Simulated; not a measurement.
Ideal-gas functions of ClGeH$_{2}$O (`[O][GeH2][Cl]`) radical at 298.15 K and 1 bar, from a frequency run at PBE0-D4/def2-TZVP.

Molar mass 126.08 g/mol, point group Cs (symmetry number 1), electronic degeneracy 2, moments of inertia 35.363, 147.99, 176.505 u Å². Harmonic wavenumbers (cm⁻¹, unscaled): 192, 395, 432, 575, 693, 762, 817, 2177, 2190.

Use S(trans) = R[1.5 ln M + 2.5 ln T − 1.1517]; rotational temperatures θ = 24.2544 K / I; S(rot) = R[ln(√π/σ · √(T³/θAθBθC)) + 1.5]; for each mode x = 1.438777 ν̃/T, S = R[x/(eˣ − 1) − ln(1 − e⁻ˣ)] and H = RT x/(eˣ − 1); 1 cm⁻¹ = 0.0119627 kJ/mol; R = 8.31446 J/(mol·K).

**Question.** By hand: the entropy, in J/(mol·K).

**Answer.** Translation 169.2. Rotation: θ = 0.6859, 0.1639, 0.1374 K, giving 105.6. Vibration, mode by mode: 9.24, 4.11, 3.57, 2.07, 1.32, 1.01, 0.81, 0.00, 0.00, in all 22.1. Electronic 5.8. Sum 302.7 J/(mol·K).

**Question.** By hand: H − E and G − E in kJ/mol, counted from the electronic energy.

**Answer.** Zero-point energy ½ × 8233 × 0.0119627 = 49.2; thermal vibration 4.3; translation, rotation and pV give 4 RT = 9.9. H − E = 63.4 kJ/mol, and G − E = 63.4 − 298.15 × 302.7/1000 = -26.9 kJ/mol.

Vibration gives 7 % of the entropy.

Wall times of runs on this molecule (5 atoms): PBE0-D4/def2-TZVP relaxation, 32 s; PBE0-D4/def2-TZVP vibrational analysis, 56 s. They ran on 2 threads (processor not recorded). The program was a development build.
